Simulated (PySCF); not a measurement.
**Partial charges of `CN(C)c1ccccc1[O-]`**

C8H10NO (charge -1).
Numbering: `[CH3:1][N:2]([CH3:3])[c:4]1[cH:5][cH:6][cH:7][cH:8][c:9]1[O-:10]` (hydrogens: H11, H12, H13 on C1; H14, H15, H16 on C3; H17 on C5; H18 on C6; H19 on C7; H20 on C8)

Geometry (PBE0-D3(BJ)/def2-SVP, Å), atoms numbered from 1 in this order:
```
atom  x, y, z in Å
C1    -2.3372    0.1256    1.0413
N2    -1.6920   -0.3066   -0.1801
C3    -2.3483    0.2304   -1.3528
C4    -0.2766   -0.0542   -0.1753
C5     0.5899   -1.1391   -0.2248
C6     1.9823   -0.9850   -0.2246
C7     2.4907    0.3198   -0.1729
C8     1.6501    1.4224   -0.1222
C9     0.2104    1.3158   -0.1187
O10   -0.5595    2.3126   -0.0699
H11   -1.8550   -0.3663    1.9015
H12   -2.2793    1.2222    1.1887
H13   -3.4005   -0.1814    1.0317
H14   -1.8754   -0.1853   -2.2572
H15   -2.2904    1.3357   -1.4049
H16   -3.4120   -0.0757   -1.3593
H17    0.1329   -2.1347   -0.2645
H18    2.6465   -1.8532   -0.2637
H19    3.5775    0.4758   -0.1719
H20    2.0571    2.4389   -0.0813
```

Density: PBE0/pcSseg-1 (PySCF); schemes: Mulliken, IAO, Hirshfeld and ESP-fitted. Isolated species at its PBE0-D3(BJ)/def2-SVP geometry, gas phase. The pcSseg-1 basis has no diffuse functions, a weakness for an anion.

Task: Which atoms carry the lowest charge in the Mulliken, IAO, Hirshfeld and ESP-fitted schemes?

Result: The schemes don't all agree: Mulliken N2 (-0.597); IAO O10 (-0.660); Hirshfeld O10 (-0.395); ESP-fitted O10 (-0.710).

Task: Do the Mulliken, IAO, Hirshfeld and ESP-fitted schemes agree on where the charge is highest?

Result: All schemes agree: Mulliken C9 (+0.347); IAO C9 (+0.252); Hirshfeld C9 (+0.041); ESP-fitted C9 (+0.558).

Task: Give the atomic charges in each scheme.

Result: In e:

```tsv
atom	environment	Mulliken	IAO	Hirshfeld	ESP-fitted
C1	N-methyl carbon	-0.073	-0.291	-0.091	-0.390
N2	aniline-type nitrogen	-0.597	-0.261	-0.112	-0.263
C3	N-methyl carbon	-0.073	-0.291	-0.091	-0.427
C4	aromatic carbon bearing nitrogen	-0.174	-0.034	-0.014	+0.104
C5	aromatic CH carbon	-0.037	-0.169	-0.097	-0.102
C6	aromatic CH carbon	-0.143	-0.266	-0.143	-0.471
C7	aromatic CH carbon	-0.075	-0.168	-0.099	-0.073
C8	aromatic CH carbon	-0.209	-0.271	-0.131	-0.522
C9	aromatic carbon bearing oxygen	+0.347	+0.252	+0.041	+0.558
O10	aryloxide oxygen	-0.572	-0.660	-0.395	-0.710
H11	methyl hydrogen	+0.087	+0.126	+0.022	+0.110
H12	methyl hydrogen	+0.101	+0.125	+0.012	+0.155
H13	methyl hydrogen	+0.059	+0.102	+0.014	+0.121
H14	methyl hydrogen	+0.087	+0.126	+0.022	+0.120
H15	methyl hydrogen	+0.100	+0.125	+0.012	+0.164
H16	methyl hydrogen	+0.059	+0.102	+0.014	+0.130
H17	aromatic hydrogen	+0.020	+0.121	+0.014	+0.080
H18	aromatic hydrogen	+0.028	+0.108	+0.006	+0.158
H19	aromatic hydrogen	+0.036	+0.109	+0.013	+0.107
H20	aromatic hydrogen	+0.030	+0.116	+0.005	+0.153
```

Mean size of the charges over all atoms: ESP-fitted 0.246 e, IAO 0.191 e, Mulliken 0.145 e, Hirshfeld 0.067 e. Each set sums to the total charge, -1, to within 0.001 e. The Hirshfeld scheme weights the molecular density at each point by an atom's share of the summed free-atom densities.

Task: How many electrons does the ESP-fitted scheme count on C8?

Result: Z − q = 6 − (-0.522) = 6.522.

Task: How closely do the schemes follow one another over all atoms?

Result: Correlation coefficient and root-mean-square difference: IAO with Hirshfeld 0.95, 0.136 e; IAO with ESP-fitted 0.95, 0.117 e; Hirshfeld with ESP-fitted 0.87, 0.225 e; Mulliken with IAO 0.83, 0.128 e; Mulliken with Hirshfeld 0.81, 0.146 e; Mulliken with ESP-fitted 0.78, 0.193 e.

Task: Sum the charges by element, for elements with more than one atom.

Result: 
```
element  atoms  Mulliken     IAO  Hirshfeld  ESP-fitted
      C      8    -0.438  -1.238     -0.625      -1.324
      H     10    +0.607  +1.159     +0.133      +1.297
```

Timing: the PBE0/pcSseg-1 NMR shielding run behind this (20 atoms in its input) took 88 s (wall time) on one thread (processor not recorded).
